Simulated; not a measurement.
Program: an electronic-structure code.

The input (input.yaml):

```yaml
crystal:
  periodic: [false, false, false]
  atoms:
    - { symbol: Ge, position_ang: [0.031962, -0.280552, 0.478571] }
    - { symbol: O, position_ang: [0.400679, 0.685334, 1.936003] }
    - { symbol: H, position_ang: [-0.110466, 1.517436, 1.941716] }
    - { symbol: F, position_ang: [1.118354, 0.281269, -0.751618] }
    - { symbol: F, position_ang: [-1.640822, 0.119425, 0.201488] }
    - { symbol: F, position_ang: [-0.349786, -1.881552, -0.762635] }
    - { symbol: O, position_ang: [0.63902, -1.820559, 1.366635] }
    - { symbol: Al, position_ang: [0.226991, -3.299053, 0.214093] }
    - { symbol: H, position_ang: [1.565511, -3.918874, -0.381437] }
    - { symbol: H, position_ang: [-0.988789, -4.122183, 0.833346] }
    - { symbol: H, position_ang: [0.863047, -1.651689, 2.302135] }
basis:
  gaussian: { orbitals: def2-SVP }
hamiltonian:
  xc: pbe
neb:
  order_check: false
  images: 5
  f_tol: 0.05
  max_iterations: 8
  final_atoms:
    - { symbol: Ge, position_ang: [0.09944104, -0.61758472, 0.27778521] }
    - { symbol: O, position_ang: [0.60922425, 0.57615783, 1.96030018] }
    - { symbol: H, position_ang: [-0.21995769, 0.98412536, 2.28852289] }
    - { symbol: F, position_ang: [1.12209992, 0.30832852, -0.76336749] }
    - { symbol: F, position_ang: [-1.4692951, 0.13758006, 0.36183993] }
    - { symbol: F, position_ang: [-0.37623061, -1.98153794, -0.99606953] }
    - { symbol: O, position_ang: [0.59773352, -1.94324188, 1.29149234] }
    - { symbol: Al, position_ang: [0.20477923, -3.38855177, 0.19838559] }
    - { symbol: H, position_ang: [1.49182141, -4.06960167, -0.45643614] }
    - { symbol: H, position_ang: [-1.09965906, -4.18889466, 0.65829181] }
    - { symbol: H, position_ang: [0.79574408, -0.18777713, 2.55755221] }
  initial_path: idpp
  optimiser: cg
```

Launched with:

```bash
$ dft run input.yaml --threads 4 --pin off --max-ram 5120MiB --backend cpu --events-out ev --progress --plain --runs-dir out
```

What happens when this is run?

The program refused the input.

```
Error: YAML parse error: error: line 37 column 14: unknown variant `cg`, expected one of quadratic_models, fire, lbfgs
  --> <input>:37:14
   |
35 |     - { symbol: H, position_ang: [0.79574408, -0.18777713, 2.55755221] }
36 |   initial_path: idpp
37 |   optimiser: cg
   |              ^ unknown variant `cg`, expected one of quadratic_models, fire, lbfgs
```

Time and hardware: the PBE/def2-SVP path search behind this (11 atoms in its input) lasted 0.03 s of wall time on 4 threads of Arm Neoverse V2. The host was shared, so the time is rough. The program was a development build.
